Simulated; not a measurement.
Consider the redistribution: `COB[SiH3]` + `C[SiH2][GeH3]` → `CB[SiH3]` + `CO[SiH2][GeH3]`.

Gas-phase electronic energies from the program, PBE0-D4/def2-TZVP geometries. CCSD(T)/CBS is the MP2 limit (def2-TZVPP, def2-QZVPP) plus CCSD(T) − MP2 in def2-TZVPP, frozen cores. Functionals use def2-TZVPP. B3LYP here is the variant with VWN-RPA as its local correlation; programs differ in this. HSE06 is defined as in plane-wave codes. For Ge outer-core shells are correlated without core-valence functions, which leaves a few kJ/mol of doubt a bond. Scalar relativity is left out up to krypton. Each species was taken in one conformer, which may not be the lowest.

Question: Is it downhill or uphill in electronic energy at CCSD(T)/CBS, and by how much? (Best estimate.)

Answer: the program gave: Uphill: ΔE = +60.8 kJ/mol.

Question: What do these levels give: revPBE-D4, r2SCANh-D4, HSE06-D4, CAM-B3LYP-D4, B3LYP, r2SCANh, HSE06, MP2/def2-SVP, CCSD/def2-SVP, MP2/def2-QZVPP, SCS-MP2/def2-QZVPP, CCSD/CBS(def2)? (Best estimate.)

Answer: The calculation gave: revPBE-D4 65.7, r2SCANh-D4 60.5, HSE06-D4 64.2, CAM-B3LYP-D4 60.9, B3LYP 62.8, r2SCANh 60.9, HSE06 65.4, MP2/def2-SVP 82.9, CCSD/def2-SVP 81.0, MP2/def2-QZVPP 60.7, SCS-MP2/def2-QZVPP 58.9, CCSD/CBS(def2) 57.8 kJ/mol.

Largest T1 diagnostic among the species: 0.014.

At CCSD(T), def2-SVP lies +23.5 kJ/mol from the extrapolated value and def2-TZVPP +2.9 kJ/mol. In def2-TZVPP, CCSD(T) changes the Hartree–Fock value by +14.0 kJ/mol (the triples alone add +3.1 kJ/mol) and MP2 changes it by +12.9 kJ/mol. From BLYP to BHLYP (50 % exact exchange), in def2-TZVPP and without D4, ΔE moves by −8.4 kJ/mol.

Wall times of runs on species here (10 to 12 atoms): revPBE-D4/def2-TZVPP single point (4 runs), 1.4 to 2.3 s each; CCSD(T)/def2-SVP single point (4 runs), 2.1 to 8.5 s each; PBE0-D4/def2-TZVP relaxation (4 runs), 11 to 44 s each; CCSD(T)/def2-TZVPP single point (4 runs), 52 s to 3.8 min each. They ran on 2 to 4 threads of various Arm Neoverse and Intel Xeon processors (where recorded). Some hosts were shared, and the program was a development build.
